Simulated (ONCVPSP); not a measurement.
## Pseudopotential generation for mercury (Hg): ONCV, PBE, fully relativistic.

ONCVPSP 4.0.1 input, shortened (lines: element, Z, core and valence counts, functional; n l f; lmax; l rc ep ncon nbas qcut; lloc lpopt rc5 dvloc0; l nproj debl; icmod fcfact rcfact), PBE, fully relativistic:

```
  Hg 80.00   10    5        4      upf
    1    0    2.00
    2    0    2.00
    2    1    6.00
    3    0    2.00
    3    1    6.00
    3    2   10.00
    4    0    2.00
    4    1    6.00
    4    2   10.00
    4    3   14.00
    5    0    2.00
    5    1    6.00
    5    2   10.00
    6    0    1.50
    6    1    0.50
    2
    0    1.40    0.00    4    8    8.90
    1    1.90    0.00    4    7    7.20
    2    1.80    0.00    4    8    9.20
    4    5    1.25    4.00
    0    3    2.30
    1    2    2.20
    2    2    1.90
    3    1.75    1.70
```

Open shells are filled in proportion to 2j + 1.

Problem. Does the generator finish with these settings?

Solution. Yes, a potential is produced and its reference levels are reproduced.

Problem. Estimate the cutoffs (Ha) at which the residual kinetic energy of the hardest occupied pseudo-wave falls to 1 and 0.1 mHa per electron.

Solution. 30 Ha and 35 Ha.

Problem. What does a ghost test show?

Solution. No bound ghost flagged; GHOST(+) flags only above 600 eV.

Its largest configuration-test error is -0.5 meV (5s2 5p6 5d10 6s1 6p0). 2 of 4 tests not solved or not reliable.

Timing: the ONCVPSP run behind this needed 6.8 s on one thread (processor not recorded).
